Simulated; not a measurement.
Harmonic frequencies (cm⁻¹) at PBE0-D4/def2-TZVP from the program: 18, 111, 142, 192, 220, 234, 236, 267, 404, 429, 745, 756, 761, 920, 962, 2721, 3892, 3893.

Each molecule was computed in one conformer, which needn't be the lowest.

Task: Which molecule is it?
A. `[OH][AlH][CH2]S`
B. `[OH][Ge]([OH])([SH])[Cl]`
C. `[SiH3][SiH]1BO1`
D. `C=NB(F)F`

Result: B.

Wall times of runs on species here: PBE0-D4/def2-TZVP vibrational analysis (4 runs), 74 s to 2.7 min each. They ran on 2 to 4 threads of Arm Neoverse V1 or Arm Neoverse V2. Shared hosts; development build.
